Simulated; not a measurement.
Question: These are the eigenvalues of the occupied orbitals of an atom or ion with whole-number occupations (hartree). Calculated with a radial shooting solver on a logarithmic mesh with Libxc functionals: non-relativistic Kohn-Sham, TPSS, spin-polarised, spherical densities, point nucleus; meta-GGA in the generalised Kohn-Sham scheme.

1s down: -3382.205
1s up: -3382.205
2s up: -656.9964
2s down: -656.9374
2p up: -637.5622
2p down: -637.5182
3s up: -228.6682
3s down: -228.6449
3p up: -219.6220
3p down: -219.5951
3d up: -203.1313
3d down: -203.0823
4s up: -110.7567
4s down: -110.6065
4p up: -106.6463
4p down: -106.4937
4d up: -99.41969

Which element is it, and in what charge state? The configuration may be excited. Open shells, if any, are filled with parallel spins first.

Answer: Z = 87, francium, charge +50: Fr50+ in [Kr] 4d1. The list shows which subshells hold electrons but not how many an open one holds; the 1s level, -3382.2 hartree, gives Z - s = 82.2 by -(Z - s)^2/2, which with screening narrows Z to a few neighbours, and the depths of the outer levels then fix element, charge and occupations together.

Timing: the run behind this took 0.12 s of wall time on one thread (processor not recorded).
